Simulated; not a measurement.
Trend from Tl to U: ionisation energy by Delta-SCF between NIST ground configurations, and size. All-electron calculation, scalar-relativistic Kohn-Sham, r2SCAN, spin-polarised, spherical densities, finite nucleus; open shells are filled with parallel spins first (spin-orbit coupling, left out, can overturn this in heavy ions); meta-GGA in the generalised Kohn-Sham scheme; Fermi nuclear charge, rms radius of each element as measured or else 0.836 A^(1/3) + 0.57 fm. Program: a radial shooting solver on a logarithmic mesh with Libxc functionals.

Tl: configuration [Hg] 6p1; IE (eV) 5.206; NIST (eV) 6.108; kind exp.; -e(HOMO) (eV) 2.672 (6p); outermost 6p; <r> outermost (bohr) 3.72
Pb: configuration [Hg] 6p2; IE (eV) 7.183; NIST (eV) 7.417; kind exp.; -e(HOMO) (eV) 4.184 (6p); outermost 6p; <r> outermost (bohr) 3.28
Bi: configuration [Hg] 6p3; IE (eV) 8.881; NIST (eV) 7.286; kind exp.; -e(HOMO) (eV) 5.539 (6p); outermost 6p; <r> outermost (bohr) 2.98
Po: configuration [Hg] 6p4; IE (eV) 7.886; NIST (eV) 8.418; kind exp.; -e(HOMO) (eV) 4.817 (6p); outermost 6p; <r> outermost (bohr) 2.85
At: configuration [Hg] 6p5; IE (eV) 10.008; NIST (eV) 9.318; kind exp.; -e(HOMO) (eV) 6.511 (6p); outermost 6p; <r> outermost (bohr) 2.63
Rn: configuration [Rn]; IE (eV) 11.867; NIST (eV) 10.749; kind exp.; -e(HOMO) (eV) 8.047 (6p); outermost 6p; <r> outermost (bohr) 2.47
Fr: configuration [Rn] 7s1; IE (eV) 3.950; NIST (eV) 4.073; kind exp.; -e(HOMO) (eV) 2.434 (7s); outermost 7s; <r> outermost (bohr) 5.49
Ra: configuration [Rn] 7s2; IE (eV) 5.001; NIST (eV) 5.278; kind exp.; -e(HOMO) (eV) 3.325 (7s); outermost 7s; <r> outermost (bohr) 4.82
Ac: configuration [Rn] 6d1 7s2; IE (eV) 5.144; NIST (eV) 5.380; kind exp.; -e(HOMO) (eV) 2.433 (6d); outermost 7s; <r> outermost (bohr) 4.50
Th: configuration [Rn] 6d2 7s2; IE (eV) 6.595; NIST (eV) 6.307; kind exp.; -e(HOMO) (eV) 3.568 (6d); outermost 7s; <r> outermost (bohr) 4.30
Pa: configuration [Rn] 5f2 6d1 7s2; IE (eV) 5.646; NIST (eV) 5.9; kind semi-emp.; -e(HOMO) (eV) 2.703 (5f); outermost 7s; <r> outermost (bohr) 4.36
U: configuration [Rn] 5f3 6d1 7s2; IE (eV) 5.729; NIST (eV) 6.194; kind exp.; -e(HOMO) (eV) 2.744 (6d); outermost 7s; <r> outermost (bohr) 4.31

Reference values: NIST Atomic Spectra Database (exp. = measured, semi-emp. = semi-empirical, theory = theoretical value adopted there). Open shells are spherical and high-spin; term and fine-structure splittings are not resolved. Spin-orbit splitting is averaged out at the scalar-relativistic level.

Timing: 24 timed runs behind this took 0.23 to 0.31 s of wall time each (median 0.27 s), on one thread (processor not recorded).
